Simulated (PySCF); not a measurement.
C$_{4}$H$_{12}$MgN$_{2}$ (SMILES C[N](C)[Mg][N](C)C), singlet, geometry from GFN2-xTB (such geometries of metal compounds can be far from the true shape); SA2-CASSCF(4,3)/STO-3G (PySCF).

Here is a job for PySCF.
```python
from pyscf import gto, scf, mcscf
import numpy

mol = gto.M(
    atom='''
Mg   -1.173841   -0.197169   -0.304021
N    -0.599165    1.634458    0.002968
C     0.126822    2.227993   -1.088579
C     0.122502    1.808064    1.233863
H     0.243719    3.306916   -0.913416
H     1.142843    1.808476   -1.219686
H    -0.432082    2.086407   -2.017104
H     1.140679    1.372521    1.208852
H     0.237241    2.878683    1.452919
H    -0.435883    1.344095    2.051676
N     0.007801   -1.733788   -0.156129
C     0.273284   -2.160787    1.192205
C     1.239265   -1.579330   -0.881169
H     0.783596   -3.134359    1.179488
H     0.921838   -1.461674    1.754432
H    -0.670918   -2.271677    1.731430
H     1.934861   -0.855926   -0.412296
H     1.766007   -2.542200   -0.934084
H     1.022504   -1.245561   -1.899743
''',
    basis='sto-3g',
    charge=0,
    spin=0,
    verbose=4,
)

mf = scf.RHF(mol)
mf.kernel()
mc = mcscf.CASSCF(mf, 3, 4)
mc.fix_spin_(ss=0.0)
mc = mc.state_average_([0.5, 0.5])
mc.kernel()
```

Output, abridged:

```
PySCF version 2.14.0

[INPUT] verbose = 4
[INPUT] num. atoms = 19
[INPUT] num. electrons = 62
[INPUT] charge = 0
[INPUT] spin (= nelec alpha-beta = 2S) = 0
[INPUT] symmetry False subgroup None
[INPUT] Mole.unit = angstrom
[INPUT] Symbol           X                Y                Z      unit          X                Y                Z       unit  Magmom
[...]
nuclear repulsion = 356.760517661423
number of shells = 35
number of NR pGTOs = 153
number of NR cGTOs = 51
basis = sto-3g
ecp = {}

******** <class 'pyscf.scf.hf.RHF'> ********
method = RHF
initial guess = minao
damping factor = 0
level_shift factor = 0
DIIS = <class 'pyscf.scf.diis.CDIIS'>
diis_start_cycle = 1
diis_space = 8
diis_damp = 0
SCF conv_tol = 1e-09
SCF conv_tol_grad = None
SCF max_cycles = 50
direct_scf = True
direct_scf_tol = 1e-13
Set gradient conv threshold to 3.16228e-05
Initial guess from minao.
init E= -462.015363058348
[...]
cycle= 1 E= -461.102865855631  delta_E= 0.912  |g|= 0.581  |ddm|= 5.23
[...]
cycle= 2 E= -461.207726646773  delta_E= -0.105  |g|= 0.175  |ddm|= 0.972
[...]
cycle= 3 E= -461.218552876392  delta_E= -0.0108  |g|= 0.0365  |ddm|= 0.283
[...]
cycle= 4 E= -461.219377412945  delta_E= -0.000825  |g|= 0.00565  |ddm|= 0.0944
[...]
cycle= 5 E= -461.219410961186  delta_E= -3.35e-05  |g|= 0.00154  |ddm|= 0.0211
[...]
cycle= 6 E= -461.21941412507  delta_E= -3.16e-06  |g|= 0.000352  |ddm|= 0.00753
[...]
cycle= 7 E= -461.219414307746  delta_E= -1.83e-07  |g|= 7.18e-05  |ddm|= 0.0019
[...]
cycle= 8 E= -461.219414313411  delta_E= -5.67e-09  |g|= 1.32e-05  |ddm|= 0.00033
[...]
cycle= 9 E= -461.219414313534  delta_E= -1.23e-10  |g|= 2.56e-06  |ddm|= 4.48e-05
[...]
Extra cycle  E= -461.219414313538  delta_E= -3.64e-12  |g|= 1.03e-06  |ddm|= 5.97e-06
converged SCF energy = -461.219414313538

******** <class 'pyscf.mcscf.addons.StateAverageCASSCF'> ********
CAS (2e+2e, 3o), ncore = 29, nvir = 19
max_cycle_macro = 50
max_cycle_micro = 4
conv_tol = 1e-07
conv_tol_grad = None
orbital rotation max_stepsize = 0.02
orbital rotation threshold for CI restart = 0.01
augmented hessian ah_max_cycle = 30
augmented hessian ah_conv_tol = 1e-12
augmented hessian ah_linear dependence = 1e-14
augmented hessian ah_level shift = 1e-08
augmented hessian ah_start_tol = 2.5
augmented hessian ah_start_cycle = 3
augmented hessian ah_grad_trust_region = 3
kf_trust_region = 3
kf_interval = 4
ci_response_space = 4
ci_grad_trust_region = 3
with_dep4 0
natorb = False
canonicalization = True
sorting_mo_energy = False
ao2mo_level = 2
internal_rotation = False
******** <class 'pyscf.mcscf.addons.StateAverageSpinPenaltyFCISolver'> ********
max. cycles = 50
conv_tol = 1e-08
davidson only = True
linear dependence = 1e-12
level shift = 0.001
max iter space = 12
nroots = 2
pspace_size = 400
spin = None
State-average over 2 states with weights [0.5, 0.5]
CASCI E = -461.101247579905  S^2 = 0.0000000
Set conv_tol_grad to 0.000316228
macro iter   1 ( 21 JK    4 micro), CASSCF E = -461.114026614188  dE = -1.27790343e-02  S^2 = 0.0000000
               |grad[o]|=0.156  |ddm|=0.0123  |maxRot[o]|=0.226
macro iter   2 ( 21 JK    4 micro), CASSCF E = -461.116782892256  dE = -2.75627807e-03  S^2 = 0.0000000
               |grad[o]|=0.0529  |ddm|=0.0038  |maxRot[o]|=0.186
macro iter   3 ( 21 JK    4 micro), CASSCF E = -461.118674088439  dE = -1.89119618e-03  S^2 = 0.0000000
               |grad[o]|=0.0288  |ddm|=0.00238  |maxRot[o]|=0.191
macro iter   4 ( 21 JK    4 micro), CASSCF E = -461.119913601868  dE = -1.23951343e-03  S^2 = 0.0000000
               |grad[o]|=0.0134  |ddm|=0.00187  |maxRot[o]|=0.159
macro iter   5 ( 21 JK    4 micro), CASSCF E = -461.121332445307  dE = -1.41884344e-03  S^2 = 0.0000000
               |grad[o]|=0.00794  |ddm|=0.0104  |maxRot[o]|=0.183
macro iter   6 ( 21 JK    4 micro), CASSCF E = -461.124548371974  dE = -3.21592667e-03  S^2 = 0.0000000
               |grad[o]|=0.0159  |ddm|=0.0227  |maxRot[o]|=0.161
macro iter   7 ( 21 JK    4 micro), CASSCF E = -461.128320342828  dE = -3.77197085e-03  S^2 = 0.0000000
               |grad[o]|=0.0213  |ddm|=0.0105  |maxRot[o]|=0.159
macro iter   8 ( 21 JK    4 micro), CASSCF E = -461.129338128878  dE = -1.01778605e-03  S^2 = 0.0000000
               |grad[o]|=0.0161  |ddm|=0.0204  |maxRot[o]|=0.0443
macro iter   9 ( 21 JK    4 micro), CASSCF E = -461.129759528096  dE = -4.21399217e-04  S^2 = 0.0000000
               |grad[o]|=0.00987  |ddm|=0.0185  |maxRot[o]|=0.0285
macro iter  10 ( 21 JK    4 micro), CASSCF E = -461.129936483339  dE = -1.76955243e-04  S^2 = 0.0000000
               |grad[o]|=0.00699  |ddm|=0.0166  |maxRot[o]|=0.0174
macro iter  11 ( 21 JK    4 micro), CASSCF E = -461.130001137011  dE = -6.46536716e-05  S^2 = 0.0000000
               |grad[o]|=0.00577  |ddm|=0.0155  |maxRot[o]|=0.0101
macro iter  12 ( 21 JK    4 micro), CASSCF E = -461.130019750675  dE = -1.86136643e-05  S^2 = 0.0000000
               |grad[o]|=0.00529  |ddm|=0.0151  |maxRot[o]|=0.00566
macro iter  13 ( 21 JK    4 micro), CASSCF E = -461.130034568922  dE = -1.48182470e-05  S^2 = 0.0000000
               |grad[o]|=0.00509  |ddm|=0.0157  |maxRot[o]|=0.00401
macro iter  14 ( 21 JK    4 micro), CASSCF E = -461.130053234874  dE = -1.86659515e-05  S^2 = 0.0000000
               |grad[o]|=0.00502  |ddm|=0.0164  |maxRot[o]|=0.00461
macro iter  15 ( 21 JK    4 micro), CASSCF E = -461.130076394166  dE = -2.31592922e-05  S^2 = 0.0000000
               |grad[o]|=0.00499  |ddm|=0.017  |maxRot[o]|=0.00607
macro iter  16 ( 21 JK    4 micro), CASSCF E = -461.130115095110  dE = -3.87009444e-05  S^2 = 0.0000000
               |grad[o]|=0.00497  |ddm|=0.0172  |maxRot[o]|=0.00782
macro iter  17 ( 21 JK    4 micro), CASSCF E = -461.130167188434  dE = -5.20933233e-05  S^2 = 0.0000000
               |grad[o]|=0.00495  |ddm|=0.0171  |maxRot[o]|=0.00871
macro iter  18 ( 21 JK    4 micro), CASSCF E = -461.130210628929  dE = -4.34404954e-05  S^2 = 0.0000000
               |grad[o]|=0.00488  |ddm|=0.0164  |maxRot[o]|=0.00765
macro iter  19 ( 21 JK    4 micro), CASSCF E = -461.130251328337  dE = -4.06994082e-05  S^2 = 0.0000000
               |grad[o]|=0.0048  |ddm|=0.0157  |maxRot[o]|=0.00711
macro iter  20 ( 21 JK    4 micro), CASSCF E = -461.130291969584  dE = -4.06412472e-05  S^2 = 0.0000000
               |grad[o]|=0.0047  |ddm|=0.0154  |maxRot[o]|=0.00689
macro iter  21 ( 21 JK    4 micro), CASSCF E = -461.130327091278  dE = -3.51216935e-05  S^2 = 0.0000000
               |grad[o]|=0.00461  |ddm|=0.0147  |maxRot[o]|=0.00634
macro iter  22 ( 21 JK    4 micro), CASSCF E = -461.130357643718  dE = -3.05524397e-05  S^2 = 0.0000000
               |grad[o]|=0.00453  |ddm|=0.0143  |maxRot[o]|=0.00593
macro iter  23 ( 21 JK    4 micro), CASSCF E = -461.130387399731  dE = -2.97560137e-05  S^2 = 0.0000000
               |grad[o]|=0.00445  |ddm|=0.0138  |maxRot[o]|=0.00582
macro iter  24 ( 21 JK    4 micro), CASSCF E = -461.130414984777  dE = -2.75850459e-05  S^2 = 0.0000000
               |grad[o]|=0.00439  |ddm|=0.0136  |maxRot[o]|=0.00547
macro iter  25 ( 21 JK    4 micro), CASSCF E = -461.130440632171  dE = -2.56473937e-05  S^2 = 0.0000000
               |grad[o]|=0.00433  |ddm|=0.013  |maxRot[o]|=0.00539
macro iter  26 ( 21 JK    4 micro), CASSCF E = -461.130462710306  dE = -2.20781354e-05  S^2 = 0.0000000
               |grad[o]|=0.00427  |ddm|=0.0129  |maxRot[o]|=0.00487
macro iter  27 ( 21 JK    4 micro), CASSCF E = -461.130485183358  dE = -2.24730522e-05  S^2 = 0.0000000
               |grad[o]|=0.00422  |ddm|=0.0124  |maxRot[o]|=0.00505
macro iter  28 ( 21 JK    4 micro), CASSCF E = -461.130504041588  dE = -1.88582299e-05  S^2 = 0.0000000
               |grad[o]|=0.00418  |ddm|=0.0123  |maxRot[o]|=0.0044
macro iter  29 ( 21 JK    4 micro), CASSCF E = -461.130523019303  dE = -1.89777151e-05  S^2 = 0.0000000
               |grad[o]|=0.00414  |ddm|=0.0119  |maxRot[o]|=0.00457
macro iter  30 ( 21 JK    4 micro), CASSCF E = -461.130539252231  dE = -1.62329277e-05  S^2 = 0.0000000
               |grad[o]|=0.00409  |ddm|=0.0117  |maxRot[o]|=0.00409
macro iter  31 ( 21 JK    4 micro), CASSCF E = -461.130555494357  dE = -1.62421262e-05  S^2 = 0.0000000
               |grad[o]|=0.00406  |ddm|=0.0114  |maxRot[o]|=0.00418
macro iter  32 ( 21 JK    4 micro), CASSCF E = -461.130568965428  dE = -1.34710702e-05  S^2 = 0.0000000
               |grad[o]|=0.00402  |ddm|=0.0112  |maxRot[o]|=0.00361
macro iter  33 ( 21 JK    4 micro), CASSCF E = -461.130582235496  dE = -1.32700682e-05  S^2 = 0.0000000
               |grad[o]|=0.004  |ddm|=0.011  |maxRot[o]|=0.00362
macro iter  34 ( 21 JK    4 micro), CASSCF E = -461.130594552942  dE = -1.23174463e-05  S^2 = 0.0000000
               |grad[o]|=0.00397  |ddm|=0.0108  |maxRot[o]|=0.00349
macro iter  35 ( 21 JK    4 micro), CASSCF E = -461.130605745926  dE = -1.11929837e-05  S^2 = 0.0000000
               |grad[o]|=0.00395  |ddm|=0.0106  |maxRot[o]|=0.00326
macro iter  36 ( 21 JK    4 micro), CASSCF E = -461.130616317833  dE = -1.05719070e-05  S^2 = 0.0000000
               |grad[o]|=0.00392  |ddm|=0.0105  |maxRot[o]|=0.00311
macro iter  37 ( 21 JK    4 micro), CASSCF E = -461.130625950838  dE = -9.63300522e-06  S^2 = 0.0000000
               |grad[o]|=0.0039  |ddm|=0.0103  |maxRot[o]|=0.00293
macro iter  38 ( 21 JK    4 micro), CASSCF E = -461.130634712561  dE = -8.76172339e-06  S^2 = 0.0000000
               |grad[o]|=0.00388  |ddm|=0.0102  |maxRot[o]|=0.00273
macro iter  39 ( 21 JK    4 micro), CASSCF E = -461.130642970819  dE = -8.25825737e-06  S^2 = 0.0000000
               |grad[o]|=0.00387  |ddm|=0.00997  |maxRot[o]|=0.00263
macro iter  40 ( 21 JK    4 micro), CASSCF E = -461.130650252919  dE = -7.28210068e-06  S^2 = 0.0000000
               |grad[o]|=0.00385  |ddm|=0.0099  |maxRot[o]|=0.00237
macro iter  41 ( 21 JK    4 micro), CASSCF E = -461.130657344540  dE = -7.09162100e-06  S^2 = 0.0000000
               |grad[o]|=0.00384  |ddm|=0.00973  |maxRot[o]|=0.00235
macro iter  42 ( 21 JK    4 micro), CASSCF E = -461.130663333572  dE = -5.98903137e-06  S^2 = 0.0000000
               |grad[o]|=0.00382  |ddm|=0.00965  |maxRot[o]|=0.00205
macro iter  43 ( 21 JK    4 micro), CASSCF E = -461.130669222729  dE = -5.88915748e-06  S^2 = 0.0000000
               |grad[o]|=0.00381  |ddm|=0.00952  |maxRot[o]|=0.00202
macro iter  44 ( 21 JK    4 micro), CASSCF E = -461.130674601938  dE = -5.37920909e-06  S^2 = 0.0000000
               |grad[o]|=0.0038  |ddm|=0.00946  |maxRot[o]|=0.00189
macro iter  45 ( 21 JK    4 micro), CASSCF E = -461.130679608494  dE = -5.00655602e-06  S^2 = 0.0000000
               |grad[o]|=0.00379  |ddm|=0.00933  |maxRot[o]|=0.00179
macro iter  46 ( 21 JK    4 micro), CASSCF E = -461.130684120838  dE = -4.51234405e-06  S^2 = 0.0000000
               |grad[o]|=0.00378  |ddm|=0.00929  |maxRot[o]|=0.00163
macro iter  47 ( 21 JK    4 micro), CASSCF E = -461.130688441982  dE = -4.32114405e-06  S^2 = 0.0000000
               |grad[o]|=0.00377  |ddm|=0.00918  |maxRot[o]|=0.00158
macro iter  48 ( 21 JK    4 micro), CASSCF E = -461.130692094902  dE = -3.65291930e-06  S^2 = 0.0000000
               |grad[o]|=0.00376  |ddm|=0.00913  |maxRot[o]|=0.00139
macro iter  49 ( 21 JK    4 micro), CASSCF E = -461.130695681359  dE = -3.58645741e-06  S^2 = 0.0000000
               |grad[o]|=0.00376  |ddm|=0.00904  |maxRot[o]|=0.00134
macro iter  50 ( 21 JK    4 micro), CASSCF E = -461.130699004560  dE = -3.32320053e-06  S^2 = 0.0000000
               |grad[o]|=0.00375  |ddm|=0.009  |maxRot[o]|=0.00127
1-step CASSCF not converged,  50 macro (1050 JK 200 micro) steps
CASSCF canonicalization
Density matrix diagonal elements [1.95638855 1.51981648 0.52379497]
CASSCF energy = -461.130699004560
CASCI E = -461.130699004560  E(CI) = -3.83105218993387  S^2 = 0.0000000
CASCI state-averaged energy = -461.13069900456
CASCI energy for each state
  State 0 weight 0.5  E = -461.208691384753 S^2 = 0.0000000
  State 1 weight 0.5  E = -461.052706624366 S^2 = 0.0000000
```

Convergence was not reached.
